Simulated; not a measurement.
Reactions of C2H6GeSe (`[CH3][GeH2][CH]=[Se]`).

Program: an electronic-structure code. Geometries: PBE0-D4/def2-TZVP. ΔE: electronic, gas phase. CBS: MP2 limit from def2 TZ/QZ plus the TZ coupled-cluster correction, frozen cores. This one scheme is used for every species. Functionals use def2-TZVPP. def2 core potentials past Kr. For Ga, Ge, Se, Te outer-core shells are correlated without core-valence functions, which leaves a few kJ/mol of doubt a bond. Scalar relativity is left out up to krypton. One conformer a species, not always the lowest.

| reaction | r2SCAN-D4 (kcal/mol) | B2PLYP (kcal/mol) | CCSD(T)/CBS(def2) (kcal/mol) |
| --- | --- | --- | --- |
| `[CH3][GeH2][CH]=[Se]` + H₂Se → `[CH3][GeH2][SeH]` + `C=[Se]` | -15.7 | -16.0 | -15.2 |
| `[CH3][GeH2][CH]=[Se]` + `[CH3][Zn][TeH]` → `[CH3][Zn][Te]C` + `[GeH3][CH]=[Se]` | 10.4 | 9.8 | 9.9 |
| `[CH3][GeH2][CH]=[Se]` + `C[SiH3]` → `[SiH3]CC=[Se]` + `[CH3][GeH3]` | 1.0 | 2.4 | 3.3 |
| `[CH3][GeH2][CH]=[Se]` + `C[O][Ga]([OH])[SH]` → `C[O][Ga]([SH])[O]C` + `[GeH3][CH]=[Se]` | 22.8 | 22.3 | 24.0 |
| `[CH3][GeH2][CH]=[Se]` + `N=CO` → `[CH3][GeH2]/[N]=C\O` + `C=[Se]` | -0.4 | -1.0 | -0.2 |
| `[CH3][GeH2][CH]=[Se]` + `OC=S` → `[CH3][GeH2][O]C=S` + `C=[Se]` | -10.1 | -11.4 | -9.8 |

Largest T1 diagnostic: 0.018, for `OC=S`.

Wall times of runs on species here: PBE0-D4/def2-TZVP vibrational analysis (10 runs), 4.5 s to 2.3 min each. They ran on 2 to 4 threads of various AMD EPYC, Arm Neoverse and Intel Xeon processors (where recorded). Some shared hosts; development build.
